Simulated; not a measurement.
Input (PBE-QIDH/def2-TZVPD):

Input:
```yaml
crystal:
  periodic: [false, false, false]
  atoms:
    - {symbol: C, position_ang: [-1.98162240, 0.05350218, -0.04955741]}
    - {symbol: C, position_ang: [-0.64661262, -0.10769500, -0.02088105]}
    - {symbol: C, position_ang: [0.61059884, 0.08118784, 0.01894619]}
    - {symbol: O, position_ang: [1.82236837, 0.09828229, 0.05112541]}
    - {symbol: H, position_ang: [-2.47312991, -0.94822843, -0.10004966]}
basis:
  gaussian:
    orbitals: def2-TZVPD
hamiltonian:
  xc: {name: PBE-QIDH}
total_charge: -1
magnetization: {spin_polarized: false}
correlation: {electrons: outside_noble_gas}
```

End of the output:

```
integrals: 0.17 GiB planned
1015 factors; integrals over basis functions are off by at most 1.3e-3 eV
mean field: 0.59 GiB planned
mean field evaluation 1: about -5156.4796 eV, gradient 2.9e1 eV
mean field evaluation 2: about -5156.4810 eV, gradient 2.9e1 eV
mean field evaluation 4: about -5158.9321 eV, gradient 3.8e0 eV
mean field evaluation 8: about -5158.9904 eV, gradient 1.7e-1 eV
mean field evaluation 16: about -5158.9907 eV, gradient 1.6e-4 eV
mean field -5158.99069011 eV, -189.5894109719 hartree, gradient 3.6e-6 eV, S^2 0.000000; 0 other end points of the search recorded, 0 dependent functions left out; unrestricted orbitals would lower it
4 core orbitals not correlated
reference -5158.99070515 eV, -189.5894115248 hartree; 10, 10 occupied and 146, 146 virtual orbitals, 1015 factors
second order -21.43569934 eV of doubles, -0.00000000 eV of singles
Total energy: -5166.13593826 eV, -189.8519939985 hartree
```
